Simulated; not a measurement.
`Nc1cccnc1` + H₂O → `Oc1cccnc1` + NH₃ at 600 K and 1 bar (formal hydrolysis of a C–N bond).

Isolated molecules relaxed with PBE0-D4/def2-TZVP; ΔE leaves out vibrations. CCSD(T)/CBS is the MP2 limit (def2-TZVPP, def2-QZVPP) plus CCSD(T) − MP2 in def2-TZVPP, frozen cores. This one scheme is used for every species. Each species was taken in one conformer, which may not be the lowest.

```csv
species,CCSD(T)/CBS energy (Eh),H − E (kJ/mol),S (J/(mol·K))
`Nc1cccnc1`,-303.26563,338.4,411.3
H₂O,-76.37941,76.8,212.8
`Oc1cccnc1`,-323.12945,302.5,401.0
NH₃,-56.50880,112.4,219.5
```

H − E and S are ideal-gas, rigid-rotor, harmonic terms from PBE0-D4/def2-TZVP, for one conformer and one mirror image of each species. 1 Eh = 2625.50 kJ/mol, R = 8.31446 J/(mol·K).

By hand: ΔE, ΔH, ΔS and ΔG.

ΔE = (-323.12945) + (-56.50880) − (-303.26563) − (-76.37941) = 0.00679 Eh = 17.8 kJ/mol. Δ(H − E) = 302.5 + 112.4 − 338.4 − 76.8 = -0.3, so ΔH = 17.5 kJ/mol. ΔS = 401.0 + 219.5 − 411.3 − 212.8 = -3.6 J/(mol·K). ΔG = 17.5 − 600 × (-3.6)/1000 = 19.7 kJ/mol.

By hand: the equilibrium constant, and the temperature at which ΔG would vanish if ΔH and ΔS stayed fixed.

log₁₀ K = −ΔG/(RT ln 10) = -1.7. ΔH and −TΔS have one sign here, so there is no such temperature.

The number of gas molecules stays the same, so ΔS is small and ΔH decides. A doubt of 5 kJ/mol in ΔE shifts log₁₀ K by 0.4 here. Other conformers and mirror images would add mixing entropy, several J/(mol·K) or more a flexible species. These are equilibria of isolated gas molecules and say nothing of rates. Largest T1 diagnostic: 0.012 (customary marks: 0.02 for closed shells, 0.045 for open ones).

ΔS is within the doubt of such terms, so its sign, and with it that verdict, could turn.

Wall-clock times of runs on species here (3 to 13 atoms): PBE0-D4/def2-TZVPP single point (4 runs), 0.2 to 4.1 s each on 2 to 4 threads, plus one NVIDIA H100 GPU for one of the runs; PBE0-D4/def2-TZVP vibrational analysis (4 runs), 0.8 s to 4.6 min each on 2 to 4 threads, plus one NVIDIA H100 GPU for one of the runs. They ran on AMD EPYC 7R13 or Intel Xeon (where recorded). Some hosts and some GPUs were shared, and the program was a development build.
